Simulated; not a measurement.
Reactions of `[OH][Al]([SH])[AlH][F]`.

Gas-phase electronic energies from the program, PBE0-D4/def2-TZVP geometries. CCSD(T)/CBS is the MP2 limit (def2-TZVPP, def2-QZVPP) plus CCSD(T) − MP2 in def2-TZVPP, frozen cores. This one scheme is used for every species. Functionals use def2-TZVPP. One conformer a species, not always the lowest. Close contacts that the SMILES don't draw, and that count in the energies: Al···F 1.96 Å in `FC[S][AlH][F]`.

| reaction | PBE0-D4 (kJ/mol) | HF/CBS(def2) (kJ/mol) |
| --- | --- | --- |
| `[OH][Al]([SH])[AlH][F]` + `FCS` → `FC[S][AlH][F]` + `[OH][AlH][SH]` | -101 | -113 |
| `[OH][Al]([SH])[AlH][F]` + `CN[SiH3]` → `C[N]([SiH3])[AlH][F]` + `[OH][AlH][SH]` | -75 | -88 |
| `[OH][Al]([SH])[AlH][F]` + CH₃NH₂ → `C[NH][Al]([OH])[SH]` + `[F][AlH2]` | -59 | -78 |
| `[OH][Al]([SH])[AlH][F]` + silanol → `[F][AlH][O][SiH3]` + `[OH][AlH][SH]` | -137 | -175 |
| `[OH][Al]([SH])[AlH][F]` + `[SiH3]S` → `[F][AlH][S][SiH3]` + `[OH][AlH][SH]` | -102 | -112 |

Give the CCSD(T)/CBS values in the same order. (Estimate.)

Computed: -117, -89, -72, -153, -110 kJ/mol.

Largest T1 diagnostic: 0.013, for `[OH][Al]([SH])[AlH][F]`.

Wall-clock times of runs on species here (4 to 12 atoms): PBE0-D4/def2-TZVPP single point (13 runs), 0.3 to 5.5 s each; PBE0-D4/def2-TZVP vibrational analysis (12 runs), 3 s to 10 min each. They ran on 2 to 4 threads of various AMD EPYC and Arm Neoverse processors (where recorded). Some hosts were shared with other jobs. The program was a development build.
